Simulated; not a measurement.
Reactions of CH$_{6}$BNOSi, SMILES `BOC=N[SiH3]`.

Isolated molecules relaxed with PBE0-D4/def2-TZVP; ΔE leaves out vibrations. CBS: MP2 limit from def2 TZ/QZ plus the TZ coupled-cluster correction, frozen cores. This one scheme is used for every species, atoms too. For atomizations the MP2-based limit and the directly extrapolated one differ by several kJ/mol either way, and by 10 to 25 for some Ge, Se and Sn compounds, so smaller differences from it don't rank the levels. Double bonds are as drawn, so ΔE can hold a change between cis and trans. Open shells (•) are unrestricted, without spin–orbit coupling. Spin–orbit coupling would lower the free atoms: a little for B, C, O, Si. Bonds to Ga are less sure, by a few kJ/mol each and by 10 to 20 or more in all where they break to atoms, as the def2 sets lack core-valence functions. Scalar relativity is left out up to krypton. Each species was taken in one conformer, which may not be the lowest. Close contacts that the SMILES don't draw, and that count in the energies: Ga···S 2.62 Å in `S[CH2][GaH2]`; Ga···S 2.58 Å in `[SiH3][CH](S)[GaH2]`.

Question: Order these by ΔE at CCSD(T)/CBS, lowest first. (An estimate is asked.)
A. `BO/C=N\[SiH3]` + `S[CH2][GaH2]` → `[SiH3][CH](S)[GaH2]` + `BOC=N`
B. `BO/C=N\[SiH3]` → B• + C• + 6 H• + N• + O• + Si•
C. `BO/C=N\[SiH3]` → `B[Si]1(O)CN1`
D. `BO/C=N\[SiH3]` → `CB1O[SiH]1N`
E. `BO/C=N\[SiH3]` + `OB(Cl)O[SiH3]` → `[SiH3]OB(Cl)O[SiH3]` + `BOC=N`
F. `BO/C=N\[SiH3]` → `BOC=N` + `[SiH2]`
G. `BO/C=N\[SiH3]` + `N[SiH](F)F` → `F[SiH](F)N[SiH3]` + `BOC=N`
H. `BO/C=N\[SiH3]` → `B/N=C(/O)[SiH3]`

Answer: D (-37.9 kcal/mol), E (-10.5 kcal/mol), G (-1.9 kcal/mol), A (+8.3 kcal/mol), H (+14.8 kcal/mol), C (+22.2 kcal/mol), F (+67.2 kcal/mol), B (+972.7 kcal/mol).

Largest T1 diagnostic: 0.015, for `B/N=C(/O)[SiH3]`.

Wall-clock times of runs on species here (3 to 12 atoms): PBE0-D4/def2-TZVP relaxation (12 runs), 1.3 s to 3.5 min each; PBE0-D4/def2-TZVP vibrational analysis (10 runs), 0.9 s to 5 min each. They ran on 2 to 4 threads of various AMD EPYC, Arm Neoverse and Intel Xeon processors (where recorded). Some hosts were shared, and the program was a development build.
